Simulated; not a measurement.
Species: At59+. Configuration: [Ar] 3d8. All-electron calculation, scalar-relativistic Kohn-Sham, Wu-Cohen GGA, spin-polarised, spherical densities, point nucleus; open shells are filled with parallel spins first (spin-orbit coupling, left out, can overturn this in heavy ions). Program: a radial shooting solver on a logarithmic mesh with Libxc functionals.

Unscreened Slater integrals over Kohn-Sham orbitals (cm^-1). They are taken over the spin-up orbitals.

| integral | value |
|---|---|
| F0(3d,3d) | 1362800 |
| F2(3d,3d) | 701720 |
| F4(3d,3d) | 453280 |
| F0(3d,3p) | 1269900 |
| F2(3d,3p) | 610210 |
| G1(3d,3p) | 656330 |
| G3(3d,3p) | 437790 |
| F0(3d,3s) | 1274500 |
| G2(3d,3s) | 524160 |
| F0(3p,3p) | 1216700 |
| F2(3p,3p) | 607630 |
| F0(3p,3s) | 1218400 |
| G1(3p,3s) | 795340 |
| F0(3s,3s) | 1222700 |

Derived for the open shells (J is the average intra-shell exchange parameter used in DFT+U). 3d: Racah B = F2/49 - 5 F4/441 = 9182 cm^-1, C = 35 F4/441 = 35970 cm^-1, C/B = 3.92, F4/F2 = 0.646, J = (F2 + F4)/14 = 82500 cm^-1.

The calculation behind this needed 0.2 s (wall time) on one thread of Arm Neoverse N1. The host was shared, so the time is rough.
